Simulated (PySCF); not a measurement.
Isomers of C3H8AsB, mass 129.994 u with the commonest isotopes. Computed with PBE0-D3(BJ)/def2-SVP geometry optimisation, gas phase (PySCF). One conformer each, none proved a minimum here; rigid rotors.

Task: Order these by out-of-plane moment Σ m c² = (Ia + Ib − Ic)/2, largest first.
A. `[AsH2:1][BH:2][CH:3]1[CH2:4][CH2:5]1` with H–As1–B2–C3 -138° and -41°, As1–B2–C3–C4 -144°
B. `CC#C[BH2-][AsH3+]`
C. `[BH2:1][AsH:2][CH2:3][CH:4]=[CH2:5]` with H–B1–As2–C3 -149° and 41°, B1–As2–C3–C4 177°, As2–C3–C4–C5 -113°
D. `[CH2:1]=[CH:2][CH2:3][BH:4][AsH2:5]` with C1–C2–C3–B4 -84°, C2–C3–B4–As5 102°, C3–B4–As5–H 146° and 50°

Result: A (16.37 u·Å²), D (15.45 u·Å²), C (14.84 u·Å²), B (6.36 u·Å²).

Task: Order these by radius of gyration √(Σ m r²/M), largest first.
A. `[BH2:1][AsH:2][CH2:3][CH:4]=[CH2:5]` with H–B1–As2–C3 -149° and 41°, B1–As2–C3–C4 177°, As2–C3–C4–C5 -113°
B. `CC#C[BH2-][AsH3+]`
C. `[CH2:1]=[CH:2][CH2:3][BH:4][AsH2:5]` with C1–C2–C3–B4 -84°, C2–C3–B4–As5 102°, C3–B4–As5–H 146° and 50°
D. `[AsH2:1][BH:2][CH:3]1[CH2:4][CH2:5]1` with H–As1–B2–C3 -138° and -41°, As1–B2–C3–C4 -144°

Result: B (1.978 Å), D (1.933 Å), C (1.764 Å), A (1.687 Å).

Task: Order these by dipole moment, largest first.
A. `[CH2:1]=[CH:2][CH2:3][BH:4][AsH2:5]` with C1–C2–C3–B4 -84°, C2–C3–B4–As5 102°, C3–B4–As5–H 146° and 50°
B. `[AsH2:1][BH:2][CH:3]1[CH2:4][CH2:5]1` with H–As1–B2–C3 -138° and -41°, As1–B2–C3–C4 -144°
C. `CC#C[BH2-][AsH3+]`
D. `[BH2:1][AsH:2][CH2:3][CH:4]=[CH2:5]` with H–B1–As2–C3 -149° and 41°, B1–As2–C3–C4 177°, As2–C3–C4–C5 -113°

Result: C (4.00 D), B (1.68 D), A (1.18 D), D (0.96 D).

```tsv
SMILES	point group	Ia (u·Å²)	Ib (u·Å²)	Ic (u·Å²)	κ	μa (D)	μb (D)	μc (D)
CC#C[BH2-][AsH3+]	Cs	55.46	459.63	502.37	-0.98	2.17	3.36	0.00
B[AsH]CC=C	C1	50.78	333.92	355.03	-0.98	0.80	0.48	0.22
[AsH2]BC1CC1	–	37.79	464.30	469.35	-1.00	1.57	0.45	0.40
C=CCB[AsH2]	C1	73.89	345.89	388.88	-0.94	1.01	0.55	0.26
```

Run times: 4 timed runs behind this (PBE0-D3(BJ)/def2-SVP geometry optimisation; inputs of 13 atoms) needed 48 s to 1.7 min of wall time each, on one thread of various Arm Neoverse processors. The hosts were shared with other jobs.
